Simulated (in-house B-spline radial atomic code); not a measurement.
Spin-orbit splittings of orbital energies (j = l + 1/2 less j = l - 1/2) and ratios of mean radii (lower j over upper j) along the 32-electron series, configuration [Ar] 3d10 4s2 4p2. Computed with an all-electron radial atomic-structure program (B-spline basis): Dirac-Hartree-Fock, average of the configuration, finite nuclei.

```csv
ion,Z,splitting of 3p (eV),radius ratio of 3p,splitting of 2p (eV),radius ratio of 2p,splitting of 3d (eV),radius ratio of 3d
At53+,85,620.77,0.90853,2613.05,0.84942,130.84,0.96887
Rn54+,86,658.91,0.90602,2764.64,0.8453,138.33,0.9681
Fr55+,87,699.05,0.90345,2923.85,0.84109,146.14,0.96732
Ra56+,88,741.29,0.90083,3091,0.83679,154.29,0.96652
Ac57+,89,785.73,0.89814,3266.51,0.83241,162.77,0.96572
Th58+,90,832.44,0.8954,3450.63,0.82794,171.61,0.9649
Pa59+,91,881.59,0.89259,3644.01,0.82338,180.81,0.96407
U60+,92,933.22,0.88972,3846.77,0.81873,190.39,0.96323
Np61+,93,987.56,0.88679,4059.79,0.81398,200.34,0.96239
Pu62+,94,1044.61,0.88379,4283.09,0.80914,210.7,0.96152
Am63+,95,1104.62,0.88072,4517.57,0.80419,221.45,0.96065
Cm64+,96,1167.74,0.87757,4763.77,0.79913,232.63,0.95977
Bk65+,97,1234.05,0.87435,5022.06,0.79398,244.23,0.95888
Cf66+,98,1303.73,0.87106,5293.1,0.78871,256.27,0.95797
Es67+,99,1376.99,0.86768,5577.64,0.78333,268.75,0.95705
Fm68+,100,1453.98,0.86423,5876.27,0.77784,281.71,0.95613
```

With what power of Z does the column «splitting of 3p (eV)» change over this range?

A fit of the logarithm of its size against log Z from Z = 85 to 100 has slope 5.23. An unscreened hydrogenic electron would give 4 at low Z; screening and relativity both raise the apparent power.

Timing: 16 timed runs behind this needed 0.4 to 1.2 s of wall time each (median 0.61 s), on one thread (processor not recorded).
